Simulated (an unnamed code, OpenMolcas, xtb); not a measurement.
## Redistribution: C2H4F2 + CH2FI → CHF2I + C2H5F

Gas-phase species: C2H4F2 (1,1-difluoroethane) `CC(F)F`, singlet; CH2FI (fluoroiodomethane) `FCI`, singlet; CHF2I `FC(F)I`, singlet; C2H5F `CCF`, singlet. The partners trade CH3 for I; both sit on C, so the bond types are kept.

Shapes, held fixed at every level: PBE0-D4/def2-TZVP. Programs: unnamed code, OpenMolcas 26.06, xtb 6.7.1. A level may come from different programs for different species; with the same settings they agree closely. The zero-point and thermal change to 298 K, harmonic and unscaled (PBE0-D4/def2-TZVP), is -0.2 kJ/mol.

Question: Estimate ΔH(298 K) of this reaction.

Answer: The highest level, CCSD(T)/def2-TZVPP, gives ΔH(298 K) = +23.0 kJ/mol; the levels span +17.1 to +28.5. The column of differences is taken from that level and isn't an error. No measured value is set beside it here. For atoms past krypton def2 sets carry core potentials with scalar relativity. Outer-core shells of I are correlated, in sets that cover them unevenly.

```json
{"level": "GFN2-xTB", "kind": "semi-empirical", "ΔH(298 K) (kJ/mol)": "+17.1", "less CCSD(T)/def2-TZVPP": "-5.9"}
{"level": "HF/def2-TZVPP", "kind": "Hartree–Fock", "ΔH(298 K) (kJ/mol)": "+28.5", "less CCSD(T)/def2-TZVPP": "+5.5"}
{"level": "PBE0/def2-SVP", "kind": "global hybrid", "ΔH(298 K) (kJ/mol)": "+21.2", "less CCSD(T)/def2-TZVPP": "-1.8"}
{"level": "B3LYP-D4/def2-TZVPP", "kind": "global hybrid", "ΔH(298 K) (kJ/mol)": "+19.2", "less CCSD(T)/def2-TZVPP": "-3.8"}
{"level": "MP2/def2-TZVPP", "kind": "perturbation theory", "ΔH(298 K) (kJ/mol)": "+22.9", "less CCSD(T)/def2-TZVPP": "-0.1"}
{"level": "CCSD(T)/def2-SVP", "kind": "coupled cluster or CI", "ΔH(298 K) (kJ/mol)": "+22.9", "less CCSD(T)/def2-TZVPP": "-0.1"}
{"level": "CCSD/def2-TZVPP", "kind": "coupled cluster or CI", "ΔH(298 K) (kJ/mol)": "+24.1", "less CCSD(T)/def2-TZVPP": "+1.1"}
{"level": "CCSD(T)/def2-TZVPP", "kind": "coupled cluster or CI", "ΔH(298 K) (kJ/mol)": "+23.0", "less CCSD(T)/def2-TZVPP": "0.0"}
```

Cost: B3LYP-D4/def2-TZVPP single point in the unnamed code (4 runs, 5 to 8 atoms), 2 s to 2.3 min each on 2 threads; PBE0-D4/def2-TZVP vibrational analysis in the unnamed code (4 runs, 5 to 8 atoms), 12 to 87 s each on 2 threads. Some hosts were shared with other jobs. The unnamed code was a development build.
